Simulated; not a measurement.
All-electron atom: O II in [He] 2s2 2p3 (the NIST ground configuration).

Method: non-relativistic Kohn-Sham, SCAN, spin-unpolarised, spherical densities, point nucleus; meta-GGA in the generalised Kohn-Sham scheme; computed with a radial shooting solver on a logarithmic mesh with Libxc functionals.

Energy parts (eV):
total: -2023.260
kinetic: 2018.191
electron-nucleus: -4692.327
Hartree: 864.241
exchange-correlation: -213.365

Orbitals (lengths in bohr, moments of r in powers of bohr; <r^-3> diverges for s and p1/2):
orbital  occ.  eigenvalue (eV)     <r>  <r^-3>
1s          2        -538.8760  0.1993       -
2s          2         -41.0914   1.083       -
2p          3         -24.6848   1.109   6.032

The highest occupied level is 2p at -24.685 eV. For comparison, the ionisation energy in NIST's Atomic Spectra Database is 35.121 eV (measured). In exact Kohn-Sham theory the highest level is minus the ionisation energy, but local and semilocal functionals leave it too shallow, through self-interaction and a potential that decays too fast; potentials with the right tail come closer. Summed over all electrons, <r^2> = 7.612 bohr^2, which gives a Langevin (diamagnetic) susceptibility term of -6.03 x 10^-6 cm^3/mol. The density falls to 0.001 e/bohr^3 at r = 2.86 bohr. Virial ratio -V/T = 2.00251. The electron density at the nucleus is 314.1 e/bohr^3.

Beside tabulated values, note that spin-unpolarised runs miss the spin-polarisation part of the exchange energy of open shells.

Run time: the run behind this took 0.05 s of wall time on one thread of Intel Xeon Platinum 8488C. The host was shared, so the time is rough.
